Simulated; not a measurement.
**Ligand exchange: C3H7FSi + GeH4 → C3H8Si + GeH3F**

Species: C3H7FSi `C=CC[SiH2]F`, singlet; GeH4 `[GeH4]`, singlet; C3H8Si (prop-2-enylsilane) `C=CC[SiH3]`, singlet; GeH3F (fluorogermane) `[F][GeH3]`, singlet. The partners trade F for H: Si–F and Ge–H bonds give way to Si–H and Ge–F.

Shapes, held fixed at every level: PBE0-D4/def2-TZVP. Flexible molecules stand in one conformer, not always the lowest. Programs: an electronic-structure code. Electronic energies: no zero-point or thermal term.

(1) Estimate ΔE of this reaction.

Results:

(1) The highest level, CCSD(T)/def2-TZVPP, gives ΔE = +90.0 kJ/mol; the levels span +86.0 to +92.3. The column of differences is taken from that level and isn't an error. No measured value is set beside it here. Relativity is left out for Ge unless named. Correlated rows may include outer-core shells of Ge, which these sets cover unevenly.

| level | kind | ΔE (kJ/mol) | less CCSD(T)/def2-TZVPP |
| --- | --- | --- | --- |
| PBE-D4/def2-TZVPP | GGA | +86.0 | -4.0 |
| B3LYP-D4/def2-TZVPP | global hybrid | +89.7 | -0.3 |
| wB97M-V/def2-TZVPP | range-separated hybrid | +90.5 | +0.5 |
| wB97X-V/def2-TZVPP | range-separated hybrid | +86.6 | -3.4 |
| B2PLYP/def2-TZVPP | double hybrid | +90.7 | +0.7 |
| MP2/def2-TZVPP | perturbation theory | +92.3 | +2.3 |
| CCSD/def2-TZVPP | coupled cluster or CI | +90.8 | +0.8 |
| CCSD(T)/def2-TZVPP | coupled cluster or CI | +90.0 | 0.0 |

Run times: 27 timed runs behind this (inputs of 5 to 12 atoms) took 0.8 s to 2 min of wall time each (median 4.5 s), on 2 threads of AMD EPYC 7R13 (where recorded), plus one NVIDIA H100 GPU for 2 of the runs. Some hosts and some GPUs were shared, so the times are rough. The program was a development build.
